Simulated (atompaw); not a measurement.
# Varying the PAW (atompaw) potential for neodymium (Nd)

Base potential:

| Quantity | Value |
| --- | --- |
| Element | Nd (Z = 60) |
| Generator | atompaw 4.2.0.5 |
| Type | PAW |
| Functional | LDA (PW92) |
| Relativity | scalar-relativistic |
| Frozen core | [Kr] 4d10 4f3 |
| Valence charge | 11 |
| Reference configuration | 5s2 5p6 5d1 6s1.5 6p0 (charge +0.5) |
| Partial waves | 5s (bound): rc 2.05 bohr; 6s (bound): rc 2.15 bohr; 5p (bound): rc 2.55 bohr; 6p (bound, empty): rc 3.00 bohr; 5d (bound): rc 3.00 bohr; 5d channel at 3.35 Ry: rc 3.00 bohr |
| Local potential | bessel scheme, radius 2.90 bohr |
| Core correction | smooth core density matched at 2.20 bohr |
| Augmentation charge | sinc compensation charge, radius 2.85 bohr; PAW radius 3.00 bohr; waves and projectors: custom rrkj gramschmidtortho |

All-electron outer shells of the reference configuration (LDA (PW92), scalar-relativistic, ld1.x):

```
shell  level (eV)  outermost node (bohr)  outermost maximum (bohr)
   5s      -46.77                   0.72                      1.31
   5p      -27.68                   0.77                      1.46
   4f      -10.06                      –                      0.65
   6s       -6.44                   1.73                      3.47
   5d       -5.80                   0.87                      2.08
   6p       -3.47                   2.05                      4.45
```

Cutoffs, loose and tight: the cutoffs (Ry, on a coarse ladder) from which the occupation-weighted sum of valence levels, in a spherical-Bessel basis at the reference potential, stays within 10 and 1 mRy of its value at 400 Ry. They see the waves, projectors and local potential, not the compensation charge or the core. A dash means not determined.

| change | outcome | cutoff, loose | cutoff, tight | bound ghosts |
| --- | --- | --- | --- | --- |
| base | generated | 15 Ry | 21 Ry | none |
| all radii scaled by about 0.83 (s 1.70, p 2.10, d 2.48 bohr); local potential bessel scheme, radius 2.40 bohr; augmentation sinc compensation charge, radius 2.36 bohr; PAW radius 2.48 bohr; waves and projectors: custom rrkj gramschmidtortho; core correction smooth core density matched at 1.82 bohr | failed: atompaw: The overlap operator has at least one negative eigenvalue! | – | – | – |
| all radii scaled by about 0.88 (s 1.80, p 2.24, d 2.64 bohr); local potential bessel scheme, radius 2.56 bohr; augmentation sinc compensation charge, radius 2.52 bohr; PAW radius 2.64 bohr; waves and projectors: custom rrkj gramschmidtortho; core correction smooth core density matched at 1.94 bohr | generated | 15 Ry | 30 Ry | none |
| all radii scaled by about 0.95 (s 1.94, p 2.42, d 2.84 bohr); local potential bessel scheme, radius 2.76 bohr; augmentation sinc compensation charge, radius 2.70 bohr; PAW radius 2.84 bohr; waves and projectors: custom rrkj gramschmidtortho; core correction smooth core density matched at 2.08 bohr | generated | 15 Ry | 25 Ry | none |
| all radii scaled by about 1.04 (s 2.14, p 2.66, d 3.12 bohr); local potential bessel scheme, radius 3.02 bohr; augmentation sinc compensation charge, radius 2.96 bohr; PAW radius 3.12 bohr; waves and projectors: custom rrkj gramschmidtortho; core correction smooth core density matched at 2.28 bohr | generated | 12 Ry | 21 Ry | none |
| all radii scaled by about 1.09 (s 2.22, p 2.78, d 3.26 bohr); local potential bessel scheme, radius 3.16 bohr; augmentation sinc compensation charge, radius 3.10 bohr; PAW radius 3.26 bohr; waves and projectors: custom rrkj gramschmidtortho; core correction smooth core density matched at 2.40 bohr | generated | 12 Ry | 18 Ry | none |
| all radii scaled by about 1.14 (s 2.34, p 2.90, d 3.42 bohr); local potential bessel scheme, radius 3.30 bohr; augmentation sinc compensation charge, radius 3.24 bohr; PAW radius 3.42 bohr; waves and projectors: custom rrkj gramschmidtortho; core correction smooth core density matched at 2.50 bohr | generated | 12 Ry | 18 Ry | none |
| all radii scaled by about 1.22 (s 2.50, p 3.10, d 3.66 bohr); local potential bessel scheme, radius 3.54 bohr; augmentation sinc compensation charge, radius 3.48 bohr; PAW radius 3.66 bohr; waves and projectors: custom rrkj gramschmidtortho; core correction smooth core density matched at 2.68 bohr | generated | 12 Ry | 18 Ry | none |

Q: What comes out with this change to the base: all radii scaled by about 1.29 (s 2.66, p 3.30, d 3.88 bohr); local potential bessel scheme, radius 3.76 bohr; augmentation sinc compensation charge, radius 3.68 bohr; PAW radius 3.88 bohr; waves and projectors: custom rrkj gramschmidtortho; core correction smooth core density matched at 2.84 bohr?

A: outcome: generated; cutoff, loose: 12 Ry; cutoff, tight: 15 Ry; bound ghosts: none.

Q: What comes out with this change to the base: all radii scaled by about 0.75 (s 1.54, p 1.92, d 2.26 bohr); local potential bessel scheme, radius 2.20 bohr; augmentation sinc compensation charge, radius 2.16 bohr; PAW radius 2.26 bohr; waves and projectors: custom rrkj gramschmidtortho; core correction smooth core density matched at 1.66 bohr?

A: outcome: generated; cutoff, loose: 21 Ry; cutoff, tight: 40 Ry; bound ghosts: none.

Reading the sweep of the scale of all radii (base = 1) (base included, trends over the rows without a ghost): The loose cutoff falls from 21 Ry at 0.75 to 12 Ry at 1.29. A larger radius leaves more room for a smooth pseudo-wave, so fewer plane waves are needed; a smaller one forces it to follow the all-electron wave where it bends sharply. The generation fails at 0.83.

Time and hardware: 9 timed runs behind this (1 unconverged or failed) lasted 7.4 to 8.2 s of wall time each (median 7.8 s), on one thread (processor not recorded).
